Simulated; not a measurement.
Mt, configuration [Hg] 5f14 6p5.75 6d7.25 7s2 (fractional occupations, a model configuration).

Calculated with a radial shooting solver on a logarithmic mesh with Libxc functionals: Dirac Kohn-Sham, PBE, spin-unpolarised, spherical densities, point nucleus; open shells are shared between the two j in proportion to 2j + 1.

Energy parts (hartree):
total: -44067.2968
kinetic: 62242.6496
electron-nucleus: -121481.5607
Hartree: 15838.8139
exchange-correlation: -667.1997

Orbitals (lengths in bohr, moments of r in powers of bohr; <r^-3> diverges for s and p1/2):
orbital     occ.  eigenvalue (hartree)  <r^-3>   <1/r>       <r^4>  small-component weight
1s1/2          2             -6575.816       -   178.2   7.271e-08                1.95e-01
2s1/2          2             -1318.432       -   47.15   8.913e-06                4.76e-02
2p1/2          2             -1275.861       -   46.77   4.789e-06                4.77e-02
2p3/2          4             -932.7151   66660   27.82  0.00001329                3.67e-02
3s1/2          2             -350.0787       -   16.53   0.0003210                1.66e-02
3p1/2          2             -331.2093       -   16.35   0.0002637                1.66e-02
3p3/2          4             -248.7174   17880   11.29   0.0005506                1.33e-02
3d3/2          4             -221.8678    3232   11.20   0.0003333                1.32e-02
3d5/2          6             -207.3675    2203   10.41   0.0004028                1.25e-02
4s1/2          2             -98.21364       -   7.020    0.006083                6.42e-03
4p1/2          2             -89.41069       -   6.874    0.005960                6.30e-03
4p3/2          4             -66.17419    5169   5.157     0.01126                5.04e-03
4d3/2          4             -53.23036   909.3   4.989     0.01079                4.81e-03
4d5/2          6             -49.39096   598.2   4.710     0.01260                4.55e-03
4f5/2          6             -32.37354   161.1   4.491     0.01060                4.19e-03
4f7/2          8             -31.25751   146.7   4.387     0.01140                4.08e-03
5s1/2          2             -24.60530       -   3.220     0.09080                2.38e-03
5p1/2          2             -20.81311       -   3.093      0.1014                2.26e-03
5p3/2          4             -14.32504    1434   2.429      0.1920                1.75e-03
5d3/2          4              -9.01513   225.0   2.220      0.2638                1.51e-03
5d5/2          6              -8.08802   144.8   2.105      0.3125                1.41e-03
6s1/2          2              -4.14136       -   1.399       1.742                6.67e-04
6p1/2    1.91667              -2.85899       -   1.275       2.471                5.69e-04
5f5/2          6              -1.93092   27.11   1.701      0.8286                9.68e-04
5f7/2          8              -1.75031   24.14   1.656      0.9253                9.27e-04
6p3/2    3.83333              -1.61879   253.1  0.9859       5.807                3.78e-04
7s1/2          2              -0.30470       -  0.4793       104.9                8.85e-05
6d3/2        2.9              -0.27493   21.30  0.6949       32.11                1.88e-04
6d5/2       4.35              -0.19262   12.20  0.6340       50.18                1.57e-04

The highest occupied level is 6d5/2 at -5.241 eV. Summed over all electrons, <r^2> = 82.34 bohr^2, which gives a Langevin (diamagnetic) susceptibility term of -65.2 x 10^-6 cm^3/mol. The density falls to 0.001 e/bohr^3 at r = 4.54 bohr.

The calculation behind this took 0.31 s of wall time on one thread (processor not recorded).
